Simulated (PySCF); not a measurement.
**Molecular orbitals of MgAt⁻**

PBE0 at R = 3.089 Å; basis Mg def2-SVPD, At def2-SVPD with ECP60; scalar-relativistic core potentials; PySCF 2.14. State: ¹Σ⁺ (singlet), closed shell. Only the outer orbitals are listed, counted within each symmetry, core potentials removing the inner ones.

```
orbital  occ.  ε (eV)  on Mg (%)            main shells (%)
     7σ     2  -15.26          1                    99 At s
     8σ     2   -3.20         27           73 At p, 23 Mg s
     4π     2   -2.24          2                    98 At p
     4π     2   -2.24          2                    98 At p
     9σ     2   -0.51         86  76 Mg s, 13 At p, 10 Mg p
     5π     0    2.77        108                   108 Mg p
     5π     0    2.77        108                   108 Mg p
```

Question: Which are the highest filled and the lowest empty level, where do they sit, and how wide is the gap?

Answer: Highest filled 9σ at -0.51 eV (in %: 76 Mg s, 13 At p, 10 Mg p); lowest empty 5π at 2.77 eV (in %: 108 Mg p); the gap at PBE0 is 3.28 eV. An empty level above zero is unbound, and its energy depends on the basis.

- bond order (Mayer): 0.39
- ⟨S²⟩: 0.000
- charge on Mg (Mulliken, basis-dependent): -0.37
- charge on Mg (Löwdin, basis-dependent): -0.33
- dipole moment (positive dipole points towards At; it is taken about the centre of mass and depends on that origin): 5.83 D
- polarisability along the bond: 248.6 bohr³
- polarisability across the bond: 151.1 bohr³

Shares are Mulliken populations and can fall outside 0 to 100 %.

Spin–orbit coupling is left out.
